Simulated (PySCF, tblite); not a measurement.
Isomers of C4H6FO2Si (doublet state), one GFN2-xTB conformer each. Single-point energies are computed at B3LYP/pcH-1 (PySCF, gas phase, no added dispersion term), electronic only. GFN2-xTB treats the open shell by occupation alone, and not every SCF solution was tested for stability.

```json
{"SMILES": "[H]/[C]=C(/F)C(=O)C[SiH2]O", "GFN2-xTB relative energy (kJ/mol)": "97.3"}
{"SMILES": "O=[C]C/C(F)=C\\O[SiH3]", "GFN2-xTB relative energy (kJ/mol)": "27.4"}
{"SMILES": "O=CC/C(F)=[C]\\O[SiH3]", "GFN2-xTB relative energy (kJ/mol)": "79.8"}
{"SMILES": "O=CC/C(F)=C\\O[SiH2]", "GFN2-xTB relative energy (kJ/mol)": "29.4"}
{"SMILES": "C=C(F)C(=O)C[SiH]O", "GFN2-xTB relative energy (kJ/mol)": "0.0"}
{"SMILES": "C=C(F)C(=O)[CH][SiH2]O", "GFN2-xTB relative energy (kJ/mol)": "15.2"}
```

Conformers: `[H]/[C:1]=[C:2](/[F:3])[C:4](=[O:5])[CH2:6][SiH2:7][OH:8]` (doublet state) with C1–C2–C4–O5 19°, C2–C4–C6–Si7 -102°, C4–C6–Si7–O8 -50°, C6–Si7–O8–H 20°; `[O:1]=[C:2][CH2:3]/[C:4]([F:5])=[CH:6]\[O:7][SiH3:8]` (doublet state) with O1–C2–C3–C4 -13°, C2–C3–C4–F5 -94°, C4–C6–O7–Si8 178°; `[O:1]=[CH:2][CH2:3]/[C:4]([F:5])=[C:6]\[O:7][SiH3:8]` (doublet state) with O1–C2–C3–C4 112°, C2–C3–C4–F5 73°, C4–C6–O7–Si8 -75°; `[O:1]=[CH:2][CH2:3]/[C:4]([F:5])=[CH:6]\[O:7][SiH2:8]` (doublet state) with O1–C2–C3–C4 141°, C2–C3–C4–F5 -75°, C4–C6–O7–Si8 -167°, C6–O7–Si8–H -28° and -156°; `[CH2:1]=[C:2]([F:3])[C:4](=[O:5])[CH2:6][SiH:7][OH:8]` (doublet state) with C1–C2–C4–O5 -9°, C2–C4–C6–Si7 81°, C4–C6–Si7–O8 -89°, C6–Si7–O8–H 33°; `[CH2:1]=[C:2]([F:3])[C:4](=[O:5])[CH:6][SiH2:7][OH:8]` (doublet state) with C1–C2–C4–O5 4°, C2–C4–C6–Si7 179°, C4–C6–Si7–O8 1°, C6–Si7–O8–H 0°.

What does B3LYP/pcH-1 give for the same structures?

```
                    SMILES  B3LYP/pcH-1 E (Eh)  B3LYP/pcH-1 (kJ/mol)  GFN2-xTB (kJ/mol)  point group
    C=C(F)C(=O)[CH][SiH2]O          -695.82649                   0.0               15.2      near Cs
        C=C(F)C(=O)C[SiH]O          -695.81969                  17.9                0.0           C1
[H]/[C]=C(/F)C(=O)C[SiH2]O          -695.78343                 113.1               97.3           C1
       O=CC/C(F)=C\O[SiH2]          -695.78294                 114.3               29.4           C1
     O=[C]C/C(F)=C\O[SiH3]          -695.78244                 115.7               27.4           C1
     O=CC/C(F)=[C]\O[SiH3]          -695.74760                 207.1               79.8           C1
```

GFN2-xTB puts C=C(F)C(=O)C[SiH]O lowest instead; measured from each level's own lowest isomer, the values differ by up to 127.3 kJ/mol (O=CC/C(F)=[C]\O[SiH3]: 79.8 against 207.1). As drawn, the lowest has an O–H bond and an Si–C bond, which the highest lacks. Neighbours under 21 kJ/mol apart (C=C(F)C(=O)[CH][SiH2]O and C=C(F)C(=O)C[SiH]O; [H]/[C]=C(/F)C(=O)C[SiH2]O and O=CC/C(F)=C\O[SiH2]; O=CC/C(F)=C\O[SiH2] and O=[C]C/C(F)=C\O[SiH3]) can change places with a better method, another conformer or zero-point energy.

What happens when harmonic zero-point energies from GFN2-xTB frequencies are added?

```tsv
SMILES	ZPE (kJ/mol)	electronic (kJ/mol)	with ZPE (kJ/mol)
C=C(F)C(=O)[CH][SiH2]O	227.9	0.0	0.0
C=C(F)C(=O)C[SiH]O	237.5	17.9	27.4
[H]/[C]=C(/F)C(=O)C[SiH2]O	228.8	113.1	114.0
O=CC/C(F)=C\O[SiH2]	232.9	114.3	119.3
O=[C]C/C(F)=C\O[SiH3]	225.5	115.7	113.2
O=CC/C(F)=[C]\O[SiH3]	224.1	207.1	203.3
```

The zero-point energies span 13.4 kJ/mol. The lowest isomer stays, but the order above it changes.

As an exercise, what shares would exp(−E/RT) give at 1000 K from these electronic energies alone (no entropy, no degeneracies)?

RT = 8.314 kJ/mol: C=C(F)C(=O)[CH][SiH2]O 89.5 %, C=C(F)C(=O)C[SiH]O 10.5 %, [H]/[C]=C(/F)C(=O)C[SiH2]O under 0.1 %, O=CC/C(F)=C\O[SiH2] under 0.1 %, O=[C]C/C(F)=C\O[SiH3] under 0.1 %, O=CC/C(F)=[C]\O[SiH3] under 0.1 %.

Wall-clock times with 14 atoms in the input: PySCF (6 runs), 68 s to 1.7 min each. They ran on one thread of Arm Neoverse V1 or Arm Neoverse V2. The times give a sense of scale. The hosts were shared, so the times are rough.
